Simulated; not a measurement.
Reactions of C$_{2}$H$_{4}$SSe, SMILES `CC(=S)[SeH]`.

Gas-phase electronic energies from the program, PBE0-D4/def2-TZVP geometries. CBS: MP2 limit from def2 TZ/QZ plus the TZ coupled-cluster correction, frozen cores. This one scheme is used for every species. Functionals use def2-TZVPP. B3LYP here is the variant with VWN-RPA as its local correlation; programs differ in this. For Ga, Ge, Se outer-core shells are correlated without core-valence functions, which leaves a few kJ/mol of doubt a bond. Scalar relativity is left out up to krypton. Each species was taken in one conformer, which may not be the lowest.

| reaction | B3LYP-D4 (eV) | MP2/CBS(def2) (eV) | B2PLYP (eV) | CCSD(T)/CBS(def2) (eV) |
| --- | --- | --- | --- | --- |
| `CC(=S)[SeH]` + `C1=NCO1` → `[SeH]C1=NCO1` + `CC=S` | 0.20 | 0.25 | 0.18 | 0.20 |
| `CC(=S)[SeH]` + `N[SiH](O)F` → `N[SiH](F)[SeH]` + `CC(O)=S` | 0.36 | 0.49 | 0.40 | 0.42 |
| `CC(=S)[SeH]` + `C=C[SiH2]Cl` → `Cl[SiH2][SeH]` + `C=CC(C)=S` | -0.63 | -0.65 | -0.62 | -0.67 |
| `CC(=S)[SeH]` + `[CH3][GeH]([NH2])[F]` → `[CH3][GeH]([F])[SeH]` + `CC(N)=S` | -0.86 | -0.70 | -0.80 | -0.74 |
| `CC(=S)[SeH]` + `C[SiH2][AlH][AlH2]` → `[AlH2][AlH][SeH]` + `C[SiH2]C(C)=S` | -1.45 | -1.59 | -1.49 | -1.55 |
| `CC(=S)[SeH]` + `[SiH3]C=S` → `S=C[SiH2][SeH]` + `CC=S` | -0.75 | -0.78 | -0.77 | -0.82 |
| `CC(=S)[SeH]` + H₂Se → `[SeH][SeH]` + `CC=S` | -0.17 | -0.03 | -0.16 | -0.13 |
| `CC(=S)[SeH]` + `[Cl][GeH]([Cl])[Cl]` → `[Cl][Ge]([Cl])([Cl])[SeH]` + `CC=S` | -0.75 | -0.72 | -0.73 | -0.75 |
| `CC(=S)[SeH]` + `C=[CH][GaH][F]` → `[F][GaH][SeH]` + `C=CC(C)=S` | -1.21 | -1.16 | -1.20 | -1.20 |
| `CC(=S)[SeH]` + `C=C[SiH3]` → `C=C([SiH3])[SeH]` + `CC=S` | 0.22 | 0.22 | 0.22 | 0.18 |

Largest T1 diagnostic: 0.017, for `C=CC(C)=S`.

Wall times of runs on species here (3 to 13 atoms): PBE0-D4/def2-TZVPP single point (26 runs), 0.56 to 7 s each; PBE0-D4/def2-TZVP vibrational analysis (21 runs), 4.5 s to 3.2 min each. They ran on 2 to 4 threads of various AMD EPYC, Arm Neoverse and Intel Xeon processors (where recorded). Some hosts were shared, and the program was a development build.
